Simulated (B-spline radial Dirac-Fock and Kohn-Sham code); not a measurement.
# Md⁹⁶⁺: scattering cross sections and density moments

System: the Md⁹⁶⁺ ion, 1s2 2s2 2p1.

Input file task.json (cfg lists n, l and occupation; rrms is the nuclear radius in fm):

```json
{"items": [{
  "Z": 101,
  "q": 96,
  "cfg": [[1, 0, 2], [2, 0, 2], [2, 1, 1]],
  "A": 258,
  "rrms": 5.8921,
  "do": ["scatter"],
  "s": [0.0, 0.05, 0.1, 0.15, 0.2, 0.25, 0.3, 0.35, 0.4, 0.45, 0.5, 0.6, 0.7, 0.8, 0.9, 1.0, 1.1, 1.2, 1.4, 1.6, 1.8, 2.0, 2.5, 3.0, 3.5, 4.0, 5.0, 6.0],
  "pz": [0, 0.1, 0.14, 0.2, 0.28, 0.39, 0.56, 0.78, 1.1, 1.6, 2.2, 3.1, 4.3, 6.1, 8.6, 12.0, 17.0, 24.0, 34.0, 48.0, 68.0],
  "hv_scatter": [17479.3, 20000, 30000, 50000, 100000, 200000, 500000, 1000000]
}]}
```

Command: `python xray_run.py task.json out`

Method: relativistic Hartree-Fock (Dirac-Fock) wave functions, averaged over the configuration. Computed with a radial B-spline solver.

- Sum of ⟨r⟩: 0.1624 bohr
- Sum of ⟨r²⟩: 0.008272 bohr²
- Sum of ⟨1/r⟩: 402.58 per bohr
- Langevin diamagnetic susceptibility: -0.00655 × 10⁻⁶ cm³/mol
- Lamb shielding (α²/3)Σ⟨1/r⟩: 7146 ppm

Coherent scattering is the Thomson cross section weighted by f₀², without anomalous dispersion; incoherent scattering is Klein-Nishina weighted by S. The Lamb formula is the non-relativistic shielding expression. Electron correlation is left out. A dash stands where the photon energy is too low for the impulse approximation behind that column.

```csv
hν (keV),coherent (b),incoherent (b),incoherent per electron (b)
17.4793,16.24,–,–
20,16.12,–,–
30,15.52,–,–
50,13.86,–,–
100,9.304,–,–
200,4.528,–,–
500,1.392,1.114,0.223
1000,0.4473,0.9352,0.187
```

Incoherent scattering overtakes coherent scattering between 500 and 1000 keV.
